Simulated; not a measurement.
Coupled-cluster diagnostics for Cu(CO)(NH2) (CH₂CuNO).

Geometry of the singlet (B3LYP-D4/def2-SVP):

```xyz
6

Cu   -0.086   -0.194   -0.218
C    -0.143   -1.224   -1.698
O    -0.133   -1.857   -2.644
N    -0.026    0.834    1.255
H     0.530    0.597    2.074
H    -0.141    1.844    1.231
```

Correlated methods freeze 12 core orbitals.

Question: Estimate the CCSD(T) correlation energy, the shares of MP2 and (T), T1 and the reference's ⟨S²⟩ for: charge 0, singlet, own geometry in def2-TZVPP; charge 1, doublet, vertical in def2-TZVPP; and the rough time on 4 threads of Arm Neoverse V2 on a shared host.

Answer: 
| state | basis | correlation (eV) | MP2 share (%) | (T) share (%) | T1 | ⟨S²⟩ (pure) | wall time |
| --- | --- | --- | --- | --- | --- | --- | --- |
| charge 0, singlet, own geometry | def2-TZVPP | -30.638 | 102.8 | 5.0 | 0.030 | 0.00 (0.00) | 46 s |
| charge 1, doublet, vertical | def2-TZVPP | -28.794 | 101.8 | 4.5 | 0.028 | 0.76 (0.75) | 10 min |
Customary marks for T1 are 0.02 (closed shells), 0.045 (open shells) and about 0.05 (3d metals). T1 exceeds 0.02 in 2 of 2 rows and 0.045 in 0; the higher it lies, the less the single-reference result can be trusted.
